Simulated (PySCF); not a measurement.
## Peak assignment

Bonds: Zr1-C2, Zr1-C5, Zr1-C6, Zr1-C7, Zr1-C8, Zr1-Cl16, Zr1-Cl17, Zr1-Cl18, C2-S3, C2-C5, C2-C8, S3-C4, C5-C6, C6-C7, C7-C8. C4 carries H9, H10, H11; C5 carries H12; C6 carries H13; C7 carries H14; C8 carries H15.

[PySCF 2.14: σ from GIAO-KT2/pcSseg-1 (def2-TZVP on Zr); PBE0-D3(BJ)/def2-SVP geometry; equivalent nuclei averaged; in vacuum; one computed conformer; scalar relativity only through the core potential]

δ = σ(ref) − σ, references computed at the same level: TMS for ¹³C (183.22 ppm) and ¹H (31.18 ppm).

(1) Assign these signals to the numbered atoms. ¹³C{¹H} NMR (computed): δ 126.7 (C), 111.0 (CH), 105.0 (CH), 18.5 (CH3).

(2) Assign these signals to the numbered atoms. ¹H NMR (400 MHz, computed): δ 6.24 (m, 2H), 6.11 (m, 2H), 2.54 (s, 3H).

## Answers

(1) 
126.7 → C2, carbon bonded to 2 C, S, Zr
111.0 → C6/C7, carbon bonded to 2 C, Zr, H
105.0 → C5/C8, carbon bonded to 2 C, Zr, H
18.5 → C4, carbon bonded to S, 3 H

(2) 
6.24 → H13/H14, hydrogen on a carbon bonded to 2 C, Zr
6.11 → H12/H15, hydrogen on a carbon bonded to 2 C, Zr
2.54 → H9/H10/H11, hydrogen on a carbon bonded to S

Zr is described by an effective core potential, so it has no shielding of its own here; spin–orbit effects on the atoms bonded to it, which can be large, are absent, and the values of these neighbours are rough. Shifts are as computed, not scaled to solution data. Of 1309 compounds with measured shifts, 239 miss one by over three times the rms of a fit or turn the order of signals round; such compounds aren't used in these exercises. The averaged Cl atoms aren't alike in the static structure (σ from 396 to 523 ppm); the average presumes fast exchange among these sites. Multiplicities follow the n + 1 count of equivalent neighbours, as no J values were calculated; m marks all less simple cases, F and P coupling included.

The KT2/pcSseg-1 Zr:def2-TZVP NMR shielding run behind this (18 atoms in its input) took 2 min of wall time on one thread of Arm Neoverse V2, with a peak memory of 1.4 GiB. The host was shared with other jobs.
